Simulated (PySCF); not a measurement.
Run record: EPR job, `N#C/C(=C\[C]=[N-])CN` [radical].

Computed with UKS B3LYP, pcH-1 on C H N, non-relativistic, mean-field spin-orbit, GIAO (PySCF 2.14.0). Geometry: GFN2-xTB. The command runs a driver script over a list of jobs; the input below is this job's line of settings and its coordinates in Å.

Command:
```bash
OMP_NUM_THREADS=1 python probes_run.py task.json out
```

Input:
```
{"job": {"kind": "epr", "basis": "pcH-1"}, "charge": -1, "multiplicity": 2}
N      0.529385     2.257841    -1.638872
C      0.439252     1.243735    -1.065048
C      0.232499     0.052815    -0.417683
C      1.233787    -0.656638     0.283461
C      2.543316    -0.293101     0.413748
N      3.673619    -0.040069     0.572149
C     -1.187974    -0.444089    -0.367258
N     -1.988613     0.118823     0.741101
H      0.946906    -1.591230     0.759849
H     -1.206807    -1.533782    -0.240400
H     -1.722870    -0.193558    -1.291089
H     -1.482773    -0.050037     1.609096
H     -2.014115     1.129776     0.623217
```

Problem. Estimate the output.

Solution. 
```
UKS, coarse grid
  cycle   1  E = -357.69454560  |g| = 4.67e-01
  cycle   2  E = -357.44896098  |g| = 8.95e-01
  cycle   3  E = -357.78068962  |g| = 2.22e-01
  cycle   4  E = -357.80389654  |g| = 4.72e-02
  cycle   5  E = -357.80478174  |g| = 1.99e-02
  cycle   6  E = -357.80497128  |g| = 3.71e-03
  cycle   7  E = -357.80498227  |g| = 3.38e-03
  cycle   8  E = -357.80498891  |g| = 1.86e-03
  cycle   9  E = -357.80499194  |g| = 7.61e-04
UKS, final grid
  cycle   1  E = -357.80496486  |g| = 1.21e-03
  cycle   2  E = -357.80496313  |g| = 2.40e-03
  cycle   3  E = -357.80496552  |g| = 3.86e-04
  cycle   4  E = -357.80496560  |g| = 9.00e-05
  cycle   5  E = -357.80496562  |g| = 5.84e-05
  cycle   6  E = -357.80496563  |g| = 1.18e-05
E = -357.80496563 Eh   <S^2> = 0.7573 (exact 0.7500)
g shifts (ppm)      1          2          3
  rmc          -185       -185       -185
  gc             -6         45         39
  oz_so          72        495        803
  total        -119        354        657
hyperfine (MHz)  atom isotope    a_iso     a_fc   dipolar eigenvalues
    0   14N       6.13       6.13    -11.07     -9.20     20.27
    1   13C     -28.61     -28.61     -4.85     -2.34      7.20
    2   13C      19.73      19.73    -31.21    -29.93     61.14
    3   13C      16.25      16.25    -29.57    -28.25     57.82
    4   13C     -27.83     -27.83     -4.38     -3.10      7.48
    5   14N       6.01       6.01    -10.81     -8.96     19.77
    6   13C     -14.21     -14.21     -0.65     -0.35      1.00
    7   14N       6.06       6.06     -1.69     -1.61      3.30
    8    1H     -24.64     -24.64    -13.89     -0.99     14.88
    9    1H       5.07       5.07     -2.48     -2.25      4.73
   10    1H       8.56       8.56     -2.86     -2.06      4.92
   11    1H      -2.03      -2.03     -3.52     -0.02      3.54
   12    1H      -1.83      -1.83     -3.66     -0.73      4.39
```

rmc, gc and oz_so are the mass-correction, gauge-correction and orbital-Zeeman/spin–orbit parts of the g shift along its three principal axes; a_iso is the isotropic hyperfine coupling and a_fc its Fermi-contact part. The program numbers atoms from 0.

Problem. Get g_iso from the total shifts.

Solution. Their mean is 297 ppm; added to g_e = 2.002319 it gives 2.00262.

Main results: ⟨S²⟩ 0.757; g_iso 2.0026.

Whether the extra electron is bound in the gas phase wasn't checked; a finite basis holds it in any case.

Problem. How long does this job take on one thread of an Arm Neoverse V1, shared host with 64 logical CPUs at a one-minute load of 34? And the peak memory of the process?

Solution. About 52 s (density and orbital grids were written too), with 0.92 GiB resident at the peak, the Python interpreter and its libraries included.

One conformer stands for the species.
Labels such as C1 count atoms from 1, the log's own numbers from 0.
